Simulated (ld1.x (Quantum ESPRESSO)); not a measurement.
# Building the TM potential for uranium (U) (PBE, fully relativistic).

```json
{
 "Element": "uranium",
 "Generator": "ld1.x (Quantum ESPRESSO) 7.5",
 "Type": "norm-conserving Troullier–Martins (Kleinman–Bylander form)",
 "Functional": "PBE",
 "Relativity": "fully relativistic",
 "Frozen core": "[Xe] 4f14 5d10 6s2",
 "Valence charge": "12",
 "Reference configuration": "5f3 6p6 6d1 7s2 7p0",
 "Partial waves": "7s (bound): rc 3.80 bohr; 6p (bound): rc 2.90 bohr; 6d (bound): rc 3.35 bohr; 5f (bound): rc 1.60 bohr",
 "Local potential": "the f channel",
 "Core correction": "none"
}
```

Open shells are filled in proportion to 2j + 1 (rel_dist='average').

All-electron outer shells of the reference configuration (PBE, scalar-relativistic, ld1.x):

```
shell  level (eV)  outermost node (bohr)  outermost maximum (bohr)
   5d      -98.98                   0.43                      0.80
   6s      -47.86                   0.78                      1.35
   6p      -23.24                   0.89                      1.61
   7s       -4.23                   1.75                      3.50
   5f       -3.34                   0.44                      1.05
   6d       -2.33                   1.07                      2.41
   7p       -1.15                   2.22                      4.97
```

(1) What does a ghost test show?

Answers

(1) Ghost states, extra bound levels that the all-electron valence spectrum of the same l lacks: s at -351.2 eV, p3/2 at -93.7 eV, s at -85.5 eV, p1/2 at -62.0 eV, d5/2 at -19.5 eV and 1 more. A true bound ghost makes a file unfit for plane-wave use.

Its largest configuration-test error is +265 meV (5f2 6p6 6d0 7s0 7p0). 3 of 7 tests not solved or not reliable. Not counted: 5f3 6p5 6d1 7s2 7p0 (solver errors, printed error -1.8 eV); 5f2 6p6 6d2 7s1 7p0 (solver errors, printed error -676 eV); 5f3 6p6 6d1 7s1 7p1 (solver errors, printed error -7.9 eV).

Time and hardware: the calculation behind this took 5.9 s of wall time on one thread (processor not recorded).
